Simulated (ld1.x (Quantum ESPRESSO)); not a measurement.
**At (Z = 85), TM semilocal: configuration errors across variants**

```json
{
 "Element": "At",
 "Generator": "ld1.x (Quantum ESPRESSO) 7.5",
 "Type": "norm-conserving Troullier–Martins (semilocal form)",
 "Functional": "PBE",
 "Relativity": "scalar-relativistic",
 "Frozen core": "[Xe] 4f14 5d10",
 "Valence charge": "7",
 "Reference configuration": "6s2 6p4 (charge +1)",
 "Partial waves": "6s (bound): rc 1.65 bohr; 6d channel at -0.1 Ry: rc 1.90 bohr; 6p (bound): rc 1.85 bohr",
 "Local potential": "the p channel",
 "Core correction": "Bessel-smoothed model core inside 1.45 bohr"
}
```

All-electron excitation energies from the reference (eV): (1) 6s2 6p5 -10.484; (2) 6s2 6p3 18.702; (3) 6s2 6p2 46.329; (4) 6s1 6p5 13.539; (5) 6s2 6p4.5 -6.218; (6) 6s1 6p6 2.381; (7) 6s2 6p1 83.444.

A semilocal file is local in each channel, so a ghost entry of none says nothing of the separable form that plane-wave codes build from it.

Errors AE − PS in meV (a dash: test not solved or not reliable):

```tsv
change	(1)	(2)	(3)	(4)	(5)	(6)	(7)	bound ghosts
base	+3.7	-17	-76	-23	+2.4	-12	-228	none
core correction none	+5.8	-11	-33	+11	+3.1	+14	-53	none
core correction Bessel-smoothed model core inside 0.74 bohr	+3.7	-17	-76	-23	+2.4	-12	-228	none
core correction Bessel-smoothed model core inside 1.06 bohr	+3.7	-17	-76	-23	+2.4	-12	-228	none
core correction Bessel-smoothed model core inside 1.30 bohr	+3.7	-17	-76	-23	+2.4	-12	-228	none
core correction Bessel-smoothed model core inside 1.72 bohr	+3.7	-17	-76	-22	+2.4	-12	-227	none
```

Question: Give the same row for: core correction Bessel-smoothed model core inside 1.84 bohr.

Answer: +3.7, -17, -76, -22, +2.4, -12, -227; bound ghosts: none.

Timing: 7 timed runs behind this took 1.6 to 2.3 s of wall time each (median 1.6 s), on one thread (processor not recorded).
